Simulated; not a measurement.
CH3Si (SMILES C=[SiH]), doublet, at a GFN2-xTB geometry; PBE0/3-21G.

Starting point, a job that works:

The input:
Input:
```yaml
crystal:
  periodic: [false, false, false]
  atoms:
    - {symbol: C, position_ang: [-1.04543292, 0.37757985, 0.25929890]}
    - {symbol: Si, position_ang: [0.55139882, -0.27850553, -0.14254284]}
    - {symbol: H, position_ang: [-1.91624580, -0.26241715, 0.25632445]}
    - {symbol: H, position_ang: [-1.27689446, 1.39328815, -0.03892833]}
    - {symbol: H, position_ang: [1.74615437, 0.50272732, 0.22241033]}
basis:
  gaussian:
    orbitals: 3-21G.json
hamiltonian:
  xc: pbe0
magnetization: {spin_polarized: true, initial_magnetization: 1}
```
The basis file holds 3-21G in the JSON format of the Basis Set Exchange.

It converges to -327.35950 Eh.

Edit:
```diff
   xc: pbe0
-magnetization: {spin_polarized: true, initial_magnetization: 1}
+magnetization: {spin_polarized: true, initial_magnetization: 2}
```

Question: What does the program do after this edit?

Answer: initial_magnetization was given the multiplicity, not the unpaired electrons. The program stops before any SCF cycle: `Error: a molecule whose nuclei and cores have a total charge of 23 cannot have a net charge of 0 together with 2 unpaired electrons`.

Edit:
```diff
 magnetization: {spin_polarized: true, initial_magnetization: 1}
+scf:
+  occupations: {method: fixed}
```

Question: What does the program do after this edit?

Answer: A plane-wave key was typed in a Gaussian-basis run. The program stops before any SCF cycle: `Error: invalid value for 'basis.gaussian': such a run doesn't read scf.occupations; remove what it names`.

Edit:
Input:
```diff
 hamiltonian:
-  xc: pbe0
+  xc: pe0
 magnetization: {spin_polarized: true, initial_magnetization: 1}
```

Question: What does the program do after this edit?

Answer: The functional is misspelt as pe0. The program stops before any SCF cycle: `Error: YAML parse error: error: line 13 column 7: hamiltonian.xc: unknown variant 'pe0', expected one of 'lda', 'lda-pw', 'pw92', 'pbe', 'pbesol', 'rpbe', 'revpbe', 'blyp', 'pbe0', 'revpbe0', 'b3lyp', 'b3lyp5', 'hse06', 'wpbeh', 'hiss', 'lc_wpbe', 'cam_b3lyp',`.

Edit:
```diff
   xc: pbe0
+total_charge: 1
 magnetization: {spin_polarized: true, initial_magnetization: 1}
```

Question: What does the program do after this edit?

Answer: The charge was typed as 1. The program stops before any SCF cycle: `Error: a molecule whose nuclei and cores have a total charge of 23 cannot have a net charge of 1 together with 1 unpaired electrons`.
